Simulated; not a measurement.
The numbers below are computed, except where a source is named.
No2+, 100 electrons, occupied as [Rn] 5f14.

Code: a radial shooting solver on a logarithmic mesh with Libxc functionals. Model: Dirac Kohn-Sham, HCTH/407, spin-unpolarised, spherical densities, point nucleus.

Energy parts (eV):
part                       energy
total                 -1002164.71
kinetic                1320933.17
electron-nucleus      -2673717.70
Hartree                 367000.18
exchange-correlation    -16380.36

Orbitals (lengths in bohr, moments of r in powers of bohr; r(max) is where P^2 peaks):
orbital  occ.  eigenvalue (eV)       <r^4>    r(max)  small-component weight
1s1/2       2        -149977.7   1.097e-07  0.006598                1.64e-01
2s1/2       2        -29201.99  0.00001404   0.04102                3.95e-02
2p1/2       2        -28232.62   7.767e-06   0.02829                3.96e-02
2p3/2       4        -21734.65  0.00001797   0.03864                3.18e-02
3s1/2       2        -7614.633   0.0005000    0.1167                1.37e-02
3p1/2       2        -7177.861   0.0004162    0.1073                1.37e-02
3p3/2       4        -5639.473   0.0007640    0.1276                1.14e-02
3d3/2       4        -4985.263   0.0004697   0.09723                1.13e-02
3d5/2       6        -4694.750   0.0005538    0.1024                1.08e-02
4s1/2       2        -2060.118    0.009660    0.2586                5.19e-03
4p1/2       2        -1858.280    0.009593    0.2538                5.08e-03
4p3/2       4        -1436.300     0.01637    0.2919                4.19e-03
4d3/2       4        -1127.431     0.01616    0.2782                3.97e-03
4d5/2       6        -1053.497     0.01856    0.2886                3.77e-03
4f5/2       6        -645.8094     0.01678    0.2396                3.43e-03
4f7/2       8        -624.9914     0.01791    0.2441                3.35e-03
5s1/2       2        -487.5014      0.1541    0.5236                1.83e-03
5p1/2       2        -403.4751      0.1769    0.5336                1.72e-03
5p3/2       4        -292.1103      0.3076    0.6090                1.38e-03
5d3/2       4        -171.6698      0.4647    0.6415                1.15e-03
5d5/2       6        -155.3580      0.5461    0.6647                1.07e-03
5f5/2       6         -22.7057       3.640    0.7753                5.92e-04
5f7/2       8         -20.3250       4.475    0.7925                5.57e-04
6s1/2       2         -79.2984       3.809     1.096                4.40e-04
6p1/2       2         -54.2429       6.166     1.186                3.51e-04
6p3/2       4         -37.3911       13.73     1.413                2.33e-04

The highest occupied level is 5f7/2 at -20.325 eV. For comparison, the ionisation energy in NIST's Atomic Spectra Database is 25.8 eV (semi-empirical). In exact Kohn-Sham theory the highest level is minus the ionisation energy, but local and semilocal functionals leave it too shallow, through self-interaction and a potential that decays too fast; potentials with the right tail come closer. Summed over all electrons, <r^2> = 50.78 bohr^2, which gives a Langevin (diamagnetic) susceptibility term of -40.2 x 10^-6 cm^3/mol.

Cost: the calculation behind this needed 0.3 s of wall time on one thread of Arm Neoverse N1. The host was shared with other jobs, which can slow a run.
